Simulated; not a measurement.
Reactions of `[LiH]`.

Calculated with an electronic-structure code (gas phase, PBE0-D4/def2-TZVP geometries, no zero-point term in ΔE). CCSD(T)/CBS is the MP2 limit (def2-TZVPP, def2-QZVPP) plus CCSD(T) − MP2 in def2-TZVPP, frozen cores. This one scheme is used for every species, atoms too. No spin–orbit coupling; open shells (•) take unrestricted orbitals. Spin–orbit coupling would lower the free atoms: a little for Cl. For Li outer-core shells are correlated without core-valence functions, so the limit isn't a true one: a few kJ/mol of doubt a bond, and 10 to 20 or more in all where bonds break to atoms. Each species was taken in one conformer, which may not be the lowest.

```tsv
reaction	CCSD(T)/CBS(def2) (eV)
`[LiH]` + H• → Li• + H₂	-2.22
`[LiH]` + `OCBCl` → `[Li][OH]` + `CBCl`	-2.64
`[LiH]` + `[SiH3]`• → Li• + SiH₄	?
`[LiH]` + Cl• → Li• + HCl	-2.12
```

Problem. Fill in the missing values. (Estimate.)

Solution. The calculation gave: `[LiH]` + `[SiH3]`• → Li• + SiH₄: -1.66 eV.

Largest T1 diagnostic: 0.015, for `[SiH3]`•.

Wall times of runs on species here (2 to 8 atoms): PBE0-D4/def2-TZVPP single point (8 runs), 0.05 to 2.7 s each; MP2/def2-QZVPP single point (2 runs), 9 to 17 s each. They ran on 2 threads of AMD EPYC 7R13 or Arm Neoverse V1 (where recorded). Some hosts were shared, and the program was a development build.
